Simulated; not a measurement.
Results of a calculation; reference values are marked as such.
Si II, 13 electrons, occupied as [Ne] 3s2 3p0.5 4p0.5 (fractional occupations, a model configuration). Level of theory: Dirac Kohn-Sham, PBE, spin-unpolarised, spherical densities, point nucleus; open shells fill j = l - 1/2 first (a radial shooting solver on a logarithmic mesh with Libxc functionals).

Normalised radial functions P(r) = r R(r) (large component), r in bohr:

r          1s1/2   2p3/2
0.003583  0.3518  0.0011
0.004703  0.4539  0.0019
0.006223  0.5871  0.0032
0.008168  0.7488  0.0055
0.01081   0.9534  0.0094
0.01419   1.1920  0.0159
0.01862   1.4685  0.0265
0.02464   1.7841  0.0445
0.03234   2.1008  0.0726
0.04279   2.4011  0.1184
0.05616   2.6165  0.1865
0.07431   2.6943  0.2898
0.09754   2.5723  0.4300
0.128     2.2316  0.6119
0.1694    1.6930  0.8335
0.2223    1.0995  1.0545
0.2942    0.5673  1.2375
0.3862    0.2268  1.3104
0.5069    0.0639  1.2346
0.6707    0.0108  1.0031
0.8803    0.0011  0.6905
1.165     0.0000  0.3779
1.529     0.0000  0.1621
2.007     0.0000  0.0501
2.655     0.0000  0.0095
3.485     0.0000  0.0010
4.611     0.0000  0.0001
6.053     0.0000  0.0000
8.008     0.0000  0.0000
10.51     0.0000  0.0000
13.8      0.0000  0.0000
18.26     0.0000  0.0000

1s1/2: eigenvalue -1798.8 eV, 0 radial nodes, <r> = 0.111 bohr, 90 % of the charge inside 0.199 bohr. 2p3/2: eigenvalue -108.06 eV, 0 radial nodes, <r> = 0.538 bohr, 90 % of the charge inside 0.903 bohr.

Run time: the run behind this took 0.12 s of wall time on one thread of Arm Neoverse N1. The host was shared with other jobs.
